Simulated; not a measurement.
Reactions of C3H5Al, SMILES `[CH3][Al]1[CH]=[CH]1`.

Isolated molecules relaxed with PBE0-D4/def2-TZVP; ΔE leaves out vibrations. CBS: MP2 limit from def2 TZ/QZ plus the TZ coupled-cluster correction, frozen cores. This one scheme is used for every species, atoms too. DFT in def2-TZVPP. No spin–orbit coupling; open shells (•) take unrestricted orbitals. Spin–orbit coupling would lower the free atoms: a little for Al, C. For Ge outer-core shells are correlated without core-valence functions, so the limit isn't a true one: a few kJ/mol of doubt a bond, and 10 to 20 or more in all where bonds break to atoms. Scalar relativity is left out up to krypton. Each species was taken in one conformer, which may not be the lowest. Close contacts that the SMILES don't draw, and that count in the energies: Al···Cl 2.78 Å in `Cl[CH2][Al]1[CH]=[CH]1`.

```json
{"reaction": "`[CH3][Al]1[CH]=[CH]1` + GeH₄ → `[GeH3][Al]1[CH]=[CH]1` + CH₄", "PBE0-D4 (kJ/mol)": "-46", "B2PLYP (kJ/mol)": "-40", "r2SCAN-D4 (kJ/mol)": "-43", "CCSD(T)/CBS(def2) (kJ/mol)": "-42"}
{"reaction": "`[CH3][Al]1[CH]=[CH]1` → Al• + 3 C• + 5 H•", "PBE0-D4 (kJ/mol)": "3435", "B2PLYP (kJ/mol)": "3380", "r2SCAN-D4 (kJ/mol)": "3435", "CCSD(T)/CBS(def2) (kJ/mol)": "3408"}
{"reaction": "`[CH3][Al]1[CH]=[CH]1` + H–F → `[F][Al]1[CH]=[CH]1` + CH₄", "PBE0-D4 (kJ/mol)": "-157", "B2PLYP (kJ/mol)": "-173", "r2SCAN-D4 (kJ/mol)": "-169", "CCSD(T)/CBS(def2) (kJ/mol)": "-166"}
{"reaction": "`[CH3][Al]1[CH]=[CH]1` + `CCl` → `Cl[CH2][Al]1[CH]=[CH]1` + CH₄", "PBE0-D4 (kJ/mol)": "8", "B2PLYP (kJ/mol)": "9", "r2SCAN-D4 (kJ/mol)": "6", "CCSD(T)/CBS(def2) (kJ/mol)": "7"}
{"reaction": "`[CH3][Al]1[CH]=[CH]1` + HCl → `[Cl][Al]1[CH]=[CH]1` + CH₄", "PBE0-D4 (kJ/mol)": "-149", "B2PLYP (kJ/mol)": "-155", "r2SCAN-D4 (kJ/mol)": "-156", "CCSD(T)/CBS(def2) (kJ/mol)": "-153"}
```

Largest T1 diagnostic: 0.018, for Al•.

Wall times of runs on species here (2 to 9 atoms): PBE0-D4/def2-TZVPP single point (10 runs), 0.15 to 5 s each; r2SCAN-D4/def2-TZVPP single point (10 runs), 0.5 to 8 s each; PBE0-D4/def2-TZVP relaxation (10 runs), 0.65 to 42 s each; CCSD(T)/def2-TZVPP single point (10 runs), 0.25 s to 2.7 min each; PBE0-D4/def2-TZVP vibrational analysis (10 runs), 1.2 s to 3.7 min each. They ran on 2 threads of Arm Neoverse V1 or Arm Neoverse V2 (where recorded). Some hosts were shared with other jobs. The program was a development build.
